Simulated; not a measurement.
Mt0.6+, configuration [Hg] 5f14 6p(up 3, down 2.4) 6d7 7s2 (fractional occupations, a model configuration). Calculated with a radial shooting solver on a logarithmic mesh with Libxc functionals: scalar-relativistic Kohn-Sham, LDA (Slater exchange, Perdew-Wang correlation), spin-polarised, spherical densities, finite nucleus; open shells are filled with parallel spins first (spin-orbit coupling, left out, can overturn this in heavy ions); Fermi nuclear charge, rms radius 6.02 fm (estimated from 0.836 A^(1/3) + 0.57 fm).

Local quantities along the radius. ELF = 1/(1 + alpha^2) is the electron localisation function; alpha = (tau - tau_W)/tau_unif compares the Pauli kinetic energy density with that of the uniform gas (summed over spins); -r V(r) is the screened charge that the Kohn-Sham potential of spin up presents (atomic units); 4 pi r^2 rho is in e/bohr. tau is taken from the large components.

| r (bohr) | ELF | alpha | -r V(r) | 4 pi r^2 rho |
|---|---|---|---|---|
| 0.0007343 | 1.000 | 0.01462 | 108.4 | 41.52 |
| 0.0008617 | 1.000 | 0.01636 | 108.2 | 49.26 |
| 0.001003 | 1.000 | 0.01838 | 108.1 | 57.63 |
| 0.001177 | 1.000 | 0.02099 | 108.0 | 67.54 |
| 0.00137 | 0.999 | 0.02411 | 107.8 | 77.98 |
| 0.001608 | 0.999 | 0.02828 | 107.6 | 89.96 |
| 0.001872 | 0.999 | 0.03342 | 107.3 | 102.1 |
| 0.002197 | 0.998 | 0.04057 | 107.1 | 115.4 |
| 0.002558 | 0.998 | 0.04974 | 106.8 | 128.1 |
| 0.003002 | 0.996 | 0.06311 | 106.4 | 140.8 |
| 0.003494 | 0.993 | 0.08113 | 106.0 | 151.7 |
| 0.004068 | 0.989 | 0.1071 | 105.5 | 160.6 |
| 0.004774 | 0.979 | 0.1481 | 104.9 | 166.9 |
| 0.005558 | 0.959 | 0.2076 | 104.3 | 169.4 |
| 0.006522 | 0.915 | 0.3052 | 103.6 | 168.0 |
| 0.007593 | 0.832 | 0.4488 | 102.8 | 163.2 |
| 0.00891 | 0.688 | 0.6740 | 101.8 | 155.7 |
| 0.01037 | 0.522 | 0.9577 | 100.8 | 148.3 |
| 0.01217 | 0.386 | 1.261 | 99.58 | 143.4 |
| 0.01417 | 0.335 | 1.409 | 98.28 | 144.3 |
| 0.01663 | 0.368 | 1.311 | 96.74 | 153.7 |
| 0.01936 | 0.473 | 1.056 | 95.10 | 170.6 |
| 0.02272 | 0.614 | 0.7926 | 93.17 | 193.5 |
| 0.02645 | 0.715 | 0.6320 | 91.13 | 213.8 |
| 0.03079 | 0.753 | 0.5721 | 88.88 | 225.5 |
| 0.03613 | 0.720 | 0.6238 | 86.28 | 222.9 |
| 0.04206 | 0.604 | 0.8091 | 83.57 | 207.7 |
| 0.04936 | 0.434 | 1.142 | 80.46 | 188.0 |
| 0.05746 | 0.349 | 1.366 | 77.26 | 179.0 |
| 0.06743 | 0.411 | 1.196 | 73.63 | 188.4 |
| 0.07851 | 0.567 | 0.8736 | 69.94 | 209.5 |
| 0.09213 | 0.684 | 0.6795 | 65.83 | 224.4 |
| 0.1072 | 0.675 | 0.6934 | 61.73 | 215.0 |
| 0.1259 | 0.521 | 0.9593 | 57.25 | 183.4 |
| 0.1465 | 0.354 | 1.352 | 52.87 | 156.3 |
| 0.1706 | 0.374 | 1.295 | 48.40 | 152.6 |
| 0.2002 | 0.570 | 0.8686 | 43.66 | 167.8 |
| 0.233 | 0.696 | 0.6613 | 39.21 | 171.9 |
| 0.2735 | 0.669 | 0.7027 | 34.70 | 145.7 |
| 0.3184 | 0.480 | 1.040 | 30.62 | 104.9 |
| 0.3736 | 0.295 | 1.546 | 26.53 | 74.56 |
| 0.4349 | 0.386 | 1.262 | 22.84 | 67.87 |
| 0.5104 | 0.600 | 0.8158 | 19.16 | 70.00 |
| 0.5942 | 0.646 | 0.7409 | 15.91 | 65.61 |
| 0.6973 | 0.571 | 0.8668 | 12.89 | 52.60 |
| 0.8117 | 0.479 | 1.042 | 10.43 | 39.01 |
| 0.9526 | 0.445 | 1.117 | 8.284 | 28.10 |
| 1.109 | 0.471 | 1.060 | 6.617 | 20.85 |
| 1.291 | 0.496 | 1.008 | 5.262 | 15.36 |
| 1.515 | 0.485 | 1.031 | 4.125 | 10.86 |
| 1.764 | 0.461 | 1.080 | 3.283 | 7.660 |
| 2.07 | 0.453 | 1.099 | 2.610 | 5.195 |
| 2.409 | 0.452 | 1.102 | 2.138 | 3.438 |
| 2.828 | 0.424 | 1.165 | 1.774 | 2.036 |
| 3.292 | 0.349 | 1.366 | 1.516 | 1.091 |
| 3.863 | 0.222 | 1.871 | 1.304 | 0.4757 |
| 4.497 | 0.102 | 2.961 | 1.134 | 0.1776 |
| 5.277 | 0.029 | 5.787 | 0.9808 | 0.04942 |
| 6.144 | 0.006 | 13.32 | 0.8574 | 0.01127 |
| 7.21 | 0.001 | 40.42 | 0.7547 | 0.001731 |
| 8.393 | 0.000 | 148.7 | 0.6851 | 0.0002078 |

On this mesh the ELF has minima near r = 0.014, 0.057, 0.15, 0.37, 0.95 bohr, which separate the shells, and maxima near 0.031 (0.75), 0.092 (0.68), 0.23 (0.70), 0.59 (0.65), 1.3 (0.50).

Self-consistent cycle (total energy in hartree, residual of the potential): 1: -43562.76487, 2e+01; 2: -43570.83871, 1e+01; 3: -43568.88334, 2e+00; 4: -43567.65845, 1e-01; 5: -43567.64527, 8e-02; 6: -43567.64243, 5e-03; 7: -43567.64401, 9e-04; 8: -43567.64402, 2e-04; 9: -43567.64403, 2e-04; 10: -43567.64403, 4e-05; 11: -43567.64403, 7e-06; 12: -43567.64403, 2e-07; 13: -43567.64403, 2e-08.

The calculation behind this took 0.35 s of wall time on one thread of Arm Neoverse V2. The host was shared, so the time is rough.
